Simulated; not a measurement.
## Reading a saddle point

A first-order saddle point of CH₄BFO, singlet, PBE0-D4/def2-TZVP, with one imaginary mode of 1315i cm⁻¹:

| atom | x (Å) | y (Å) | z (Å) |
| --- | --- | --- | --- |
| B1 | -0.3930 | 0.4351 | 0.4198 |
| O2 | -0.2930 | -1.0642 | 0.8342 |
| C3 | 0.2852 | 0.5181 | -0.8561 |
| H4 | -0.1251 | -0.9631 | -0.2874 |
| F5 | -1.2473 | 1.1243 | 1.1507 |
| H6 | 0.4726 | -1.3139 | 1.3677 |
| H7 | 1.2195 | -0.0150 | -1.0284 |
| H8 | 0.0813 | 1.2786 | -1.6004 |

Computed with an electronic-structure code (basis: def2-TZVPP and def2-QZVPP); correlated methods freeze the cores. Extrapolation: Hartree–Fock as exp(−7.88 √X), correlation as X^−2.97.

(1) Which contacts change along the imaginary mode, and what lies on either side? (A judgement: the text doesn't fix the answer.)

(2) Which side is lower, and how far does the saddle lie above each? (To be estimated.)

The T1 diagnostic stays at or below 0.013.

## Answers

(1) By the calculation: The step is CH₄BFO ([CH3][B]([OH])[F]) → CH₂BF ([CH2][B][F]) + H₂O (still joined by a long B–O bond), with the molecules in contact on both sides. Shortening one way: O2–H4; lengthening the same way: B1–O2, C3–H4.
| pair | one side (Å) | saddle (Å) | other side (Å) |
| --- | --- | --- | --- |
| O2–H4 | 3.31 | 1.14 | 0.97 |
| B1–O2 | 1.35 | 1.56 | 1.62 |
| C3–H4 | 1.09 | 1.64 | 2.54 |

(2) Computed: The side with B1–O2, C3–H4 short is lower by 314.6 kJ/mol; the saddle lies 370.2 kJ/mol above it and 55.6 kJ/mol above the other (CCSD(T) at an estimated basis limit (MP2 extrapolated from triple and quadruple zeta, plus CCSD(T) − MP2 in triple zeta); electronic energies).

Labels in which every atom is bracketed show which atoms are joined, not bond orders.

For scale, one of the runs: CCSD(T)/def2-TZVPP, 180 basis functions, launched by `dft run in.yaml --threads 2 --pin off --events-out ev --progress --plain --max-ram 4352MiB`. The run took 51 s on 2 CPU threads of an Arm Neoverse V1 (shared host), with 1.9 GiB of host memory at its peak.
